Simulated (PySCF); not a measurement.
Isomers of C6H12P2, mass 146.041 u with the commonest isotopes. Level of theory: PBE0-D3(BJ)/def2-SVP geometry optimisation, gas phase (PySCF 2.14.0). One conformer each, none proved a minimum here; rigid rotors.

Question: Order these by rotational constant B, largest first.
A. `[CH3:1][P:2]([PH2:3])[C:4]1=[CH:5][CH2:6][CH2:7][CH2:8]1` with C1–P2–P3–H 174° and 81°, C1–P2–C4–C5 124°, C4–C5–C6–C7 -14°, C5–C6–C7–C8 22°, C6–C7–C8–C4 -22°, P2–C4–C8–C7 -162°
B. `[CH:1]#[C:2][P:3]([PH2:4])[C:5]([CH3:6])([CH3:7])[CH3:8]` with C2–P3–P4–H -156° and -63°
C. `[CH3:1][C:2]#[C:3][P:4]([CH2:5][CH3:6])[CH2:7][PH2:8]` with C3–P4–C5–C6 -70°, C3–P4–C7–P8 69°, P4–C7–P8–H 44° and -50°

Answer: B (1298 MHz), C (985.3 MHz), A (905.4 MHz).

Question: Order these by rotational constant C, largest first.
A. `[CH3:1][C:2]#[C:3][P:4]([CH2:5][CH3:6])[CH2:7][PH2:8]` with C3–P4–C5–C6 -70°, C3–P4–C7–P8 69°, P4–C7–P8–H 44° and -50°
B. `[CH3:1][P:2]([PH2:3])[C:4]1=[CH:5][CH2:6][CH2:7][CH2:8]1` with C1–P2–P3–H 174° and 81°, C1–P2–C4–C5 124°, C4–C5–C6–C7 -14°, C5–C6–C7–C8 22°, C6–C7–C8–C4 -22°, P2–C4–C8–C7 -162°
C. `[CH2:1]=[P@:2]1([PH2:3])[CH2:4][CH:5]=[C:6]([CH3:7])[CH2:8]1` with C1–P2–P3–H -65° and 29°, C1–P2–C4–C5 -101°, P2–C4–C5–C6 -15°, C5–C6–C8–P2 14°, C1–P2–C8–C6 113°
D. `[CH:1]#[C:2][P:3]([PH2:4])[C:5]([CH3:6])([CH3:7])[CH3:8]` with C2–P3–P4–H -156° and -63°

Answer: D (911.8 MHz), C (855.3 MHz), B (723.8 MHz), A (594.9 MHz).

Question: Order these by dipole moment, smallest first.
A. `[CH3:1][P:2]([PH2:3])[C:4]1=[CH:5][CH2:6][CH2:7][CH2:8]1` with C1–P2–P3–H 174° and 81°, C1–P2–C4–C5 124°, C4–C5–C6–C7 -14°, C5–C6–C7–C8 22°, C6–C7–C8–C4 -22°, P2–C4–C8–C7 -162°
B. `[CH:1]#[C:2][P:3]([PH2:4])[C:5]([CH3:6])([CH3:7])[CH3:8]` with C2–P3–P4–H -156° and -63°
C. `[CH2:1]=[P@:2]1([PH2:3])[CH2:4][CH:5]=[C:6]([CH3:7])[CH2:8]1` with C1–P2–P3–H -65° and 29°, C1–P2–C4–C5 -101°, P2–C4–C5–C6 -15°, C5–C6–C8–P2 14°, C1–P2–C8–C6 113°

Answer: B (0.76 D), A (0.97 D), C (1.95 D).

```csv
SMILES,point group,Ia (u·Å²),Ib (u·Å²),Ic (u·Å²),κ,μa (D),μb (D),μc (D)
CP(P)C1=CCCC1,C1,204.05,558.16,698.22,-0.79,0.69,0.49,0.46
C=[P@]1(P)CC=C(C)C1,C1,203.31,567.08,590.91,-0.96,1.30,1.44,0.09
C#CP(P)C(C)(C)C,C1,320.68,389.40,554.29,0.16,0.66,0.18,0.34
CC#CP(CC)CP,C1,389.78,512.93,849.45,0.11,1.62,0.54,1.03
```

Time and hardware: 4 timed runs behind this (PBE0-D3(BJ)/def2-SVP geometry optimisation; inputs of 20 atoms) took 2 to 2.7 min of wall time each, on one thread of Arm Neoverse V1 or Arm Neoverse V2. The hosts were shared with other jobs, which can slow a run.
